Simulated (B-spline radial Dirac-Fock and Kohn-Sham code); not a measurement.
**X-ray scattering factor of B²⁺**

System: the B²⁺ ion in the configuration [He] 2s1.

Calculated with a radial B-spline solver, using configuration-average Dirac-Fock orbitals. f₀ is the Fourier transform of the spherical electron density, S the Waller-Hartree incoherent function, and s = sin θ/λ.

```tsv
s (Å⁻¹)	f₀	S
0	3.000	0.000
0.04	2.960	0.078
0.05	2.939	0.119
0.06	2.913	0.168
0.08	2.850	0.282
0.1	2.774	0.410
0.13	2.643	0.610
0.16	2.502	0.796
0.2	2.315	1.000
0.24	2.144	1.153
0.31	1.904	1.340
0.38	1.736	1.491
0.48	1.570	1.706
0.6	1.409	1.963
0.74	1.224	2.232
0.93	0.980	2.516
1.16	0.724	2.737
1.45	0.486	2.882
1.81	0.298	2.956
2.26	0.167	2.986
2.83	0.086	2.996
3.53	0.042	2.999
4.41	0.019	3.000
```

f₀ starts at the number of electrons, 3, and has fallen to half at s ≈ 0.53 Å⁻¹. The sum of ⟨r²⟩ over the electrons is 3.410 bohr².
